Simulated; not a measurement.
Input (PBE/def2-TZVPD):

Input:
```yaml
crystal:
  periodic: [false, false, false]
  atoms:
    - {symbol: Cu, position_ang: [-0.00000000, -0.00000000, -0.05332008]}
    - {symbol: H, position_ang: [0.00000000, 0.00000000, 1.54628228]}
basis:
  gaussian:
    orbitals: def2-TZVPD
hamiltonian:
  xc: {name: PBE}
total_charge: -1
magnetization: {spin_polarized: true, initial_magnetization: 1}
```

Output:

```
WARN dft: RAYON_NUM_THREADS=1 ignored (pool sized by the plan → 1); use --threads N
Functional definition: PBE
integrals: 0.01 GiB planned
520 factors; their error is unknown
mean field: 0.15 GiB planned
mean field evaluation 1: about -43749.5232 eV, gradient 3.6e2 eV
mean field evaluation 2: about -43936.1074 eV, gradient 5.2e2 eV
mean field evaluation 4: about -44492.7556 eV, gradient 3.0e2 eV
mean field evaluation 8: about -44518.8031 eV, gradient 2.8e2 eV
mean field evaluation 16: about -44650.0867 eV, gradient 5.4e-3 eV
mean field evaluation 32: about -44633.5931 eV, gradient 1.6e-4 eV
mean field -44650.08668556 eV, -1640.8604207785 hartree, gradient 1.7e-5 eV, S^2 0.753732; 5 other end points of the search recorded, 0 dependent functions left out
reference -44650.08671769 eV, -1640.8604219594 hartree; 16, 15 occupied and 41, 42 virtual orbitals, 520 factors
Total energy: -44650.08671769 eV, -1640.8604219594 hartree
```
